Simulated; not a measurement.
Db8+, configuration [Rn] 5f11.

Calculated with a radial shooting solver on a logarithmic mesh with Libxc functionals: scalar-relativistic Kohn-Sham, r2SCAN, spin-polarised, spherical densities, finite nucleus; open shells are filled with parallel spins first (spin-orbit coupling, left out, can overturn this in heavy ions); meta-GGA in the generalised Kohn-Sham scheme; Fermi nuclear charge, rms radius 5.96 fm (estimated from 0.836 A^(1/3) + 0.57 fm).

Energy parts (hartree):
part                        energy
total                  -39436.6550
kinetic                 49646.9830
electron-nucleus      -102383.1485
Hartree                 13897.9257
exchange-correlation     -598.4152

Orbitals (lengths in bohr, moments of r in powers of bohr):
orbital  occ.  eigenvalue (hartree)       <r^4>
1s down     1             -5950.461   9.321e-08
1s up       1             -5950.461   9.321e-08
2s up       1             -1179.649  0.00001185
2s down     1             -1179.649  0.00001185
2p up       3             -925.4225  0.00001277
2p down     3             -925.4218  0.00001277
3s up       1             -314.2017   0.0004174
3s down     1             -314.1677   0.0004173
3p up       3             -245.4581   0.0005657
3p down     3             -245.4207   0.0005656
3d up       5             -197.6752   0.0004489
3d down     5             -197.6461   0.0004488
4s up       1             -89.87412    0.007917
4s down     1             -89.85900    0.007921
4p up       3             -67.49884     0.01198
4p down     3             -67.49074     0.01198
4d up       5             -49.20055     0.01466
4d down     5             -49.18907     0.01464
4f up       7             -31.34973     0.01413
4f down     7             -31.32220     0.01410
5s up       1             -25.08968      0.1233
5s down     1             -25.00504      0.1226
5p up       3             -17.83138      0.2117
5p down     3             -17.71865      0.2110
5d up       5             -11.34095      0.3742
5d down     5             -11.21612      0.3753
6s up       1              -7.31834       2.171
6s down     1              -7.24058       2.222
6p up       3              -5.30699       4.418
5f up       7              -5.27483       1.054
6p down     3              -5.25951       4.521
5f down     4              -5.15795       1.090

The highest occupied level is 5f down at -140.36 eV. The density falls to 0.001 e/bohr^3 at r = 2.64 bohr. The spin density at the nucleus is -13.1 e/bohr^3 (1s 0.1, 2s -3.3, 3s -54.4, 4s 68.5, 5s -155.2, 6s 131.2).

Timing: the calculation behind this took 0.32 s (wall time) on one thread (processor not recorded).
